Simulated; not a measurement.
Reactions of FH4NSeSi, SMILES `N[SiH](F)[SeH]`.

Gas-phase electronic energies from the program, PBE0-D4/def2-TZVP geometries. CCSD(T)/CBS adds triple-zeta CCSD(T) − MP2 to the extrapolated MP2 energy (def2 sets, frozen cores). This one scheme is used for every species. def2 core potentials past Kr. For In, Se outer-core shells are correlated without core-valence functions, which leaves a few kJ/mol of doubt a bond. Scalar relativity is left out up to krypton. One conformer a species, not always the lowest.

```
                                                           reaction  CCSD(T)/CBS(def2) (eV)
                   `N[SiH](F)[SeH]` + `OCF` → `N[SiH](F)OCF` + H₂Se                       ?
           `N[SiH](F)[SeH]` + `[InH3]` → `[SeH][InH2]` + `N[SiH2]F`                   -0.70
 `N[SiH](F)[SeH]` + `N[SiH](F)S` → `N[Si@@H](F)S[Si@@H](N)F` + H₂Se                   -0.09
 `N[SiH](F)[SeH]` + `N[SiH](O)F` → `N[Si@@H](F)O[Si@@H](N)F` + H₂Se                   -0.72
`N[SiH](F)[SeH]` + `[F][AlH][F]` → `[F][Al]([F])[SeH]` + `N[SiH2]F`                       ?
      `N[SiH](F)[SeH]` + `O[SiH2]F` → `O[SiH](F)[SeH]` + `N[SiH2]F`                   -0.06
                    `N[SiH](F)[SeH]` + CH₃OH → `CO[SiH](N)F` + H₂Se                   -0.55
                          `N[SiH](F)[SeH]` + H₂ → H₂Se + `N[SiH2]F`                    0.46
```

(1) Fill in the missing values. (Best estimate.)

Largest T1 diagnostic: 0.014, for `[InH3]`.

## Answers

(1) The program gave: `N[SiH](F)[SeH]` + `OCF` → `N[SiH](F)OCF` + H₂Se: -0.48 eV; `N[SiH](F)[SeH]` + `[F][AlH][F]` → `[F][Al]([F])[SeH]` + `N[SiH2]F`: -0.54 eV.

Wall-clock times of runs on species here (2 to 13 atoms): PBE0-D4/def2-TZVP relaxation (18 runs), 0.15 to 80 s each on 2 to 4 threads, plus one NVIDIA H100 GPU for 2 of the runs; PBE0-D4/def2-TZVP vibrational analysis (16 runs), 0.15 s to 3.3 min each on 2 to 4 threads, plus one NVIDIA H100 GPU for one of the runs. They ran on various AMD EPYC, Arm Neoverse and Intel Xeon processors (where recorded). Some hosts and some GPUs were shared with other jobs. The program was a development build.
